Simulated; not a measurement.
Born–Oppenheimer molecular dynamics of C₂H₆AlFO (11 atoms, charge 0, multiplicity 1). It starts from a rough guess of a transition structure, not a stationary point.

Computed with UKS B3LYP-D4/6-31G.

```yaml
ensemble: NVE (velocity Verlet)
time_step: 0.5 fs
steps_asked: 150
starting_velocities_drawn_for: 1000 K
seed: 836808
```

First frame:

```xyz
11
Properties=species:S:1:pos:R:3
Al -0.323 -0.092 -0.065
F 1.588 -0.615 0.659
O -0.211 1.135 -1.171
C 1.244 1.339 -0.944
H 1.696 0.348 -0.083
C -1.592 -1.268 0.876
H 1.363 2.348 -0.538
H 1.724 1.305 -1.925
H -2.520 -1.382 0.314
H -1.835 -0.871 1.862
H -1.135 -2.248 1.016
```

(1) What does the run give?

(2) What happens to the structure?

(3) How do temperature and energy run in time?

Results:

(1) The run went to its last step.

| Quantity | Value |
| --- | --- |
| steps done | 150 |
| time covered | 75 fs |
| mean temperature over the second half | 2496 K |
| spread of the potential energy over the second half | 45.4 meV per atom |
| mean potential energy of the second half above the start | -158.4 meV per atom |

The conserved energy stayed within 1.3 meV per atom of its start (net change -0.9 meV per atom), so the integration is sound. The system heated up, since it started high on the potential surface and ran downhill. A run of 0.075 ps of so small a system gives no equilibrium averages. The orbitals stay closed-shell, which can raise the energy where a bond breaks towards radicals; this wasn't checked here. Limits of this set-up: no polarisation functions.

(2) The step under study would form F2–H5, Al1–C4 and break Al1–F2, C4–H5. These pairs go: F2–H5 1.22 → 4.91 Å, Al1–C4 2.30 → 2.96 Å, Al1–F2 2.11 → 1.57 Å, C4–H5 1.39 → 1.06 Å. In the last frame they stand as before the step (other bonds may differ from the relaxed reactants and products). It ends as one piece, C2H6AlFO. Pairs count as bonded within 1.25 times the sum of covalent radii (0.12 Å more for H–H). The details hang on the random start.

(3) 
| time (fs) | T (K) | potential energy less start (eV) | conserved less start (meV/atom) |
| --- | --- | --- | --- |
| 0.0 | 1000 | 0.000 | 0.00 |
| 2.5 | 1247 | -0.285 | 0.25 |
| 5.0 | 2082 | -1.272 | -1.30 |
| 7.5 | 1716 | -0.831 | 0.10 |
| 10.0 | 2199 | -1.398 | -0.23 |
| 12.5 | 2049 | -1.218 | 0.21 |
| 15.0 | 2792 | -2.087 | -0.18 |
| 17.5 | 2993 | -2.328 | -0.85 |
| 20.0 | 3078 | -2.431 | -1.24 |
| 22.5 | 2453 | -1.690 | -0.03 |
| 25.0 | 1944 | -1.096 | 0.17 |
| 27.5 | 2458 | -1.703 | -0.58 |
| 30.0 | 2269 | -1.470 | 0.52 |
| 32.5 | 2691 | -1.973 | -0.54 |
| 35.0 | 2277 | -1.484 | 0.10 |
| 37.5 | 2353 | -1.574 | -0.01 |
| 40.0 | 2582 | -1.850 | -0.84 |
| 42.5 | 2302 | -1.516 | -0.11 |
| 45.0 | 2447 | -1.685 | -0.16 |
| 47.5 | 2077 | -1.253 | -0.05 |
| 50.0 | 2117 | -1.301 | -0.09 |
| 52.5 | 1960 | -1.121 | -0.39 |
| 55.0 | 2070 | -1.252 | -0.63 |
| 57.5 | 2230 | -1.433 | -0.22 |
| 60.0 | 2217 | -1.413 | 0.19 |
| 62.5 | 3072 | -2.416 | -0.58 |
| 65.0 | 3026 | -2.352 | 0.41 |
| 67.5 | 3415 | -2.816 | -0.61 |
| 70.0 | 2816 | -2.114 | -0.07 |
| 72.5 | 2450 | -1.685 | 0.18 |
| 75.0 | 2832 | -2.141 | -0.90 |

Time of the run: 9.6 min on 1 CPU thread of a shared host.
